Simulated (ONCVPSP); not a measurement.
**Pseudopotential generation for mendelevium (Md): ONCV, PW91, scalar-relativistic.**

```json
{"Element": "mendelevium", "Generator": "ONCVPSP 4.0.1", "Type": "optimised norm-conserving Vanderbilt (ONCV)", "Functional": "PW91", "Relativity": "scalar-relativistic", "Frozen core": "[Xe] 4f14 5d10", "Valence charge": "23", "Reference configuration": "5f13 6s2 6p6 7s2", "Partial waves": "6s+7s: rc 2.35 bohr, ncon 5, nbas 9, qcut 4.9 1/bohr, 2 projectors; 6p: rc 2.20 bohr, ncon 4, nbas 8, qcut 5.3 1/bohr, 1 projector; d scattering state at 0.23 Ha: rc 2.35 bohr, ncon 3, nbas 7, qcut 3.7 1/bohr, 2 projectors, debl 2.4 Ha; 5f: rc 1.05 bohr, ncon 4, nbas 7, qcut 10.8 1/bohr, 2 projectors, debl 3.4 Ha", "Local potential": "polynomial inside 0.70 bohr (lpopt 5, dvloc0 6 Ha)", "Core correction": "polynomial model core, fcfact 0.45"}
```

In the d channel the program set the typed energies aside and used 0.050, 2.450 Ha.

All-electron outer shells of the reference configuration (PW91, scalar-relativistic, ld1.x):

| shell | level (eV) | outermost node (bohr) | outermost maximum (bohr) |
| --- | --- | --- | --- |
| 6s | -62.08 | 0.65 | 1.12 |
| 6p | -25.31 | 0.75 | 1.38 |
| 5f | -5.43 | 0.36 | 0.81 |
| 7s | -4.13 | 1.47 | 3.15 |

Question: Estimate the cutoffs (Ha) at which the residual kinetic energy of the hardest occupied pseudo-wave falls to 1 and 0.1 mHa per electron.

Answer: 166 Ha and 193 Ha.

Question: Does the potential have ghost states?

Answer: Ghosts flagged at negative energy: s at -731.1 eV, p at -486.7 eV, d at -110.4 eV; GHOST(+) flagged for s at 29.9 eV. A true bound ghost makes a file unfit for plane-wave use.

Question: Which valence shell sets the plane-wave cutoff?

Answer: 5f: 166 Ha for 1 mHa per electron, against 9 Ha for 6s.

Question: Tests: 5f13 6s2 6p6 7s1; 5f13 6s2 6p6 7s0; 5f12 6s2 6p6 7s0; 5f13 6s2 6p6 7s1.5. Which has the largest error in its energy relative to the reference configuration, and how large is it?

Answer: 5f12 6s2 6p6 7s0, with +93 meV (all-electron minus pseudo) on +47.72 eV.

The ONCVPSP run behind this needed 7.3 s of wall time on one thread (processor not recorded).
